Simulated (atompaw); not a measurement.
Scattering properties, PAW (atompaw) potential for Co (Z = 27)

Co (Z = 27), PAW, made with atompaw 4.2.0.5 (PBE, scalar-relativistic). Core [Ar], reference 3d7 4s1.75 4p0.25. Waves: 4s (bound): rc 3.00 bohr; 4s channel at 4.35 Ry: rc 2.45 bohr; 4p (bound): rc 3.00 bohr; 4p channel at 4.7 Ry: rc 3.00 bohr; 3d (bound): rc 1.05 bohr; 3d channel at -0.25 Ry: rc 1.05 bohr; 4f channel at 0.05 Ry: rc 3.00 bohr; 4f channel at 1.2 Ry: rc 3.00 bohr. Local part: troulliermartins scheme with l = 4 at 0.5 Ry, radius 2.25 bohr. Core correction: smooth core density matched at 2.45 bohr. Augmentation charge: besselshape compensation charge, radius 2.90 bohr; PAW radius 3.00 bohr; waves and projectors: custom polynom2 7 10 vanderbiltortho.

The phase is arctan(r·u′/u) with u = r·R(r), unwrapped; energies in Ry, scanned from -3 to 5 Ry. A pole is an energy at which the radial function vanishes at the test radius. The pseudo phase is shifted by a multiple of π to meet the all-electron one at the reference energy, and phase errors are pseudo minus all-electron; the curves can meet again beyond the range given. Levels narrower than the energy grid can be missing from the lists of poles.

| channel | radius (bohr) | reference energy (Ry) | poles, all-electron | poles, pseudo | unbroken range about the reference energy with phases within 0.05 rad | phase error 1 Ry above the reference energy (rad) |
| --- | --- | --- | --- | --- | --- | --- |
| s | 3.02 | -0.43 | 0.48 | 0.47 | below 2.6 | -0.002 |
| p | 3.02 | -0.11 | 1.31 | 1.26 | below 3.0 | -0.008 |
| d | 3.02 | -0.64 | -0.59, 2.81 | -0.59, 2.83 | below 4.6 | +0.000 |
| f | 3.02 | 0.05 | 3.62 | 3.59 | below 4.8 | -0.000 |

A Bessel basis up to 400 Ry misses an occupied level by 0.18 Ry, so cutoffs and ghosts were not judged.

Phases in the s channel:

```json
{"E (Ry)": "-3.00", "all-electron": "1.352", "pseudo": "1.352"}
{"E (Ry)": "-2.76", "all-electron": "1.339", "pseudo": "1.339"}
{"E (Ry)": "-2.52", "all-electron": "1.323", "pseudo": "1.323"}
{"E (Ry)": "-2.28", "all-electron": "1.304", "pseudo": "1.304"}
{"E (Ry)": "-2.04", "all-electron": "1.280", "pseudo": "1.279"}
{"E (Ry)": "-1.80", "all-electron": "1.247", "pseudo": "1.246"}
{"E (Ry)": "-1.56", "all-electron": "1.200", "pseudo": "1.199"}
{"E (Ry)": "-1.32", "all-electron": "1.128", "pseudo": "1.127"}
{"E (Ry)": "-1.08", "all-electron": "1.001", "pseudo": "1.000"}
{"E (Ry)": "-0.84", "all-electron": "0.725", "pseudo": "0.724"}
{"E (Ry)": "-0.60", "all-electron": "0.002", "pseudo": "0.001"}
{"E (Ry)": "-0.36", "all-electron": "-0.901", "pseudo": "-0.901"}
{"E (Ry)": "-0.12", "all-electron": "-1.281", "pseudo": "-1.282"}
{"E (Ry)": "0.12", "all-electron": "-1.445", "pseudo": "-1.446"}
{"E (Ry)": "0.36", "all-electron": "-1.536", "pseudo": "-1.538"}
{"E (Ry)": "0.60", "all-electron": "-1.599", "pseudo": "-1.601"}
{"E (Ry)": "0.84", "all-electron": "-1.648", "pseudo": "-1.651"}
{"E (Ry)": "1.08", "all-electron": "-1.692", "pseudo": "-1.696"}
{"E (Ry)": "1.32", "all-electron": "-1.736", "pseudo": "-1.741"}
{"E (Ry)": "1.56", "all-electron": "-1.785", "pseudo": "-1.792"}
{"E (Ry)": "1.80", "all-electron": "-1.846", "pseudo": "-1.855"}
{"E (Ry)": "2.04", "all-electron": "-1.929", "pseudo": "-1.943"}
{"E (Ry)": "2.28", "all-electron": "-2.058", "pseudo": "-2.082"}
{"E (Ry)": "2.52", "all-electron": "-2.291", "pseudo": "-2.335"}
{"E (Ry)": "2.76", "all-electron": "-2.765", "pseudo": "-2.842"}
{"E (Ry)": "3.00", "all-electron": "-3.498", "pseudo": "-3.564"}
{"E (Ry)": "3.24", "all-electron": "-4.013", "pseudo": "-4.040"}
{"E (Ry)": "3.48", "all-electron": "-4.264", "pseudo": "-4.274"}
{"E (Ry)": "3.72", "all-electron": "-4.398", "pseudo": "-4.402"}
{"E (Ry)": "3.96", "all-electron": "-4.481", "pseudo": "-4.482"}
{"E (Ry)": "4.20", "all-electron": "-4.536", "pseudo": "-4.536"}
{"E (Ry)": "4.44", "all-electron": "-4.577", "pseudo": "-4.577"}
{"E (Ry)": "4.68", "all-electron": "-4.608", "pseudo": "-4.609"}
{"E (Ry)": "4.92", "all-electron": "-4.633", "pseudo": "-4.635"}
```

Cost: the atompaw run behind this needed 6.2 s on one thread (processor not recorded).
